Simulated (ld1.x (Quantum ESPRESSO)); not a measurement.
# Pseudopotential generation for palladium (Pd): RRKJ, PBE, scalar-relativistic.

ld1.x (Quantum ESPRESSO) 7.5 input, shortened:

```
&input
   title='Pd', zed=46., rel=1, dft='PBE', iswitch=3,
   config='[Kr] 4d9.5 5s0 5p0'
 /
 &inputp
   pseudotype=2, tm=.false., lloc=2,
   nlcc=.false.
 /
3
5S  1  0   0.00   0.00  2.15  2.15  0.0
4P  2  1   6.00   0.00  1.10  1.10  0.0
4D  3  2   9.50   0.00  0.45  0.45  0.0
 &test
   configts(1)='4p6 4d9.5 5s0 5p0'
 /
```

All-electron outer shells of the reference configuration (PBE, scalar-relativistic, ld1.x):

| shell | level (eV) | outermost node (bohr) | outermost maximum (bohr) |
| --- | --- | --- | --- |
| 4s | -90.64 | 0.45 | 0.85 |
| 4p | -56.47 | 0.46 | 0.91 |
| 4d | -9.01 | 0.45 | 1.10 |
| 5s | -6.96 | 1.15 | 2.54 |
| 5p | -2.97 | 1.30 | 3.52 |

(1) Is a potential produced?

## Answers

(1) No. ld1.x (Quantum ESPRESSO) 7.5 stopped with "compute_chi: n is too large": the Bessel-function wave could not be built (negative determinant in compute_phi), and the routine for χ then failed on it.

Timing: the run behind this lasted 0.18 s of wall time on one thread (processor not recorded).
